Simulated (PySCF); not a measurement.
**Polarisability and C₆ of Hs⁶²⁺ (hassium, charge +62)**

[Kr] 4d10, closed-shell 1S. All numbers are calculated (PySCF 2.14, no relativity, point nucleus, in an even-tempered Gaussian basis (17 s from 10 bohr⁻², ratio 2.5; 11 p from 13 bohr⁻², ratio 2.5; 8 d from 13 bohr⁻², ratio 2.5; 4 f from 62 bohr⁻², ratio 2.7; 3 g from 93 bohr⁻², ratio 2.7)). Coupled (time-dependent) response in atomic units; α is the mean over directions.

```csv
method,mean α (bohr³),C₆ (like pair),S(−4)
UHF,0.002987,0.0004138,1.634e-06
PBE0,0.003021,0.0004186,1.682e-06
```

S(−4) is the Cauchy moment in α(ω) = α(0) + S(−4) ω² + …

α(iu) at UHF:

```
u (hartree)  α(iu) (bohr³)
          0       0.002987
       6.00       0.002930
       12.0       0.002777
       24.0       0.002354
       36.0       0.001961
       48.0       0.001656
       60.0       0.001424
       90.0       0.001037
        120      0.0008036
        180      0.0005381
        300      0.0002973
```

A single London oscillator, α(iu) = α/(1 + u²/ω²), gives C₆ = (3/4) ω α². Matching the computed C₆ needs ω = 4 × 0.0004138 / (3 × 0.002987²) = 61.8 hartree.

For an ion, C₆ is the dispersion term alone; charge-induced terms of lower order in 1/R come first.

A non-relativistic calculation at this Z misses sizeable relativistic shifts. Spin-orbit coupling, which splits the p, d and f shells strongly at this Z, is absent.
